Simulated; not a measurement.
Spin states of RbCl, started from a rough parent molecule geometry. Each multiplicity (1, 3) was relaxed separately, from its own r2SCANh/def2-TZVP with def2 ECPs geometry; that of the singlet:

```xyz
2

Rb    -0.8878    -0.7488    -0.8307
Cl     0.8878     0.7488     0.8307
```

Charge 0. Energies are electronic, without zero-point terms. Runs at multiplicity 5 are not shown (unconverged, doubtful or too high), so this orders the listed states alone. The multiplicity alone is fixed; the spatial state is the one that the search reached.

Results with frozen-core CCSD(T)/def2-TZVP with def2 ECPs (restricted for the singlet, unrestricted otherwise):

```csv
state,ΔE (kcal/mol),<S²> of the reference,point group,bonding,Hessian
singlet,0.0,0.00,C∞v,same bonds,minimum
triplet,91.7,2.01,C∞v,separated Rb + Cl (closest contact Rb···Cl 5.0 Å),shallow minimum of a very loose contact (lowest mode 12 cm⁻¹)
```

- singlet: Bonds (Å): Rb1–Cl2 2.865.
- triplet: Shortest distance (Å): Rb1···Cl2 5.01.

Frozen orbitals beyond the core potentials: 5. Spin–orbit coupling is left out, which matters for heavy atoms.
triplet: Which piece holds the spin is not read from the run.
triplet: Distances between the pieces and their soft modes are only loosely converged.
